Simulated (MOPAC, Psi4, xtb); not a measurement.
Dimer C3H9Al ··· F2 (SMILES [CH3][Al]([CH3])[CH3] and FF), singlet at R = 2.70 Å between the centres of mass, closest contact 2.21 Å (lowest of the rigid-body minima from ten starts at GFN2-xTB). Geometry in Å and degrees:

```
Al
C 1 1.9664
H 2 1.1023 1 113.82
H 2 1.1056 3 107.59 1 -123.27
H 2 1.1056 3 107.58 4 -113.47
C 1 1.9664 2 119.99 3 -179.80
H 6 1.1023 1 113.80 2 -0.90
H 6 1.1055 7 107.61 1 123.37
H 6 1.1057 7 107.55 8 113.47
C 1 1.9665 2 120.01 3 0.24
H 10 1.1023 1 113.80 2 -178.59
H 10 1.1055 11 107.64 1 -123.43
H 10 1.1057 11 107.52 12 -113.47
F 1 2.2052 2 94.34 3 -83.23
F 14 1.3965 1 129.57 2 -60.69
```

Levels of theory: SAPT0/jun-cc-pVDZ, frozen core (Psi4); revPBE/def2-TZVP, counterpoise-corrected (Psi4); revPBE-D3(BJ)/def2-TZVP, counterpoise-corrected (Psi4); PBE/def2-TZVP, counterpoise-corrected (Psi4); PBE-D3(BJ)/def2-TZVP, counterpoise-corrected (Psi4); HF/aug-cc-pVDZ, counterpoise-corrected (Psi4); MP2/aug-cc-pVDZ = DF-MP2/aug-cc-pVDZ, frozen core, counterpoise-corrected in Psi4; SCS-MP2/aug-cc-pVDZ = DF-SCS-MP2/aug-cc-pVDZ, frozen core, counterpoise-corrected (Psi4 1.11); AM1, restricted, heats of formation (MOPAC); PM3, restricted, heats of formation (MOPAC); GFN1-xTB (xtb).

Question: What interaction energy does each level give?

Answer: 
```csv
method,E_int / kcal/mol
GFN1-xTB,-16.07
PBE-D3(BJ)/def2-TZVP,-3.59
PBE/def2-TZVP,-2.39
revPBE-D3(BJ)/def2-TZVP,-1.40
PM3,-0.33
revPBE/def2-TZVP,1.22
MP2/aug-cc-pVDZ,2.71
SAPT0/jun-cc-pVDZ,3.03
SCS-MP2/aug-cc-pVDZ,3.90
AM1,4.41
HF/aug-cc-pVDZ,6.88
```
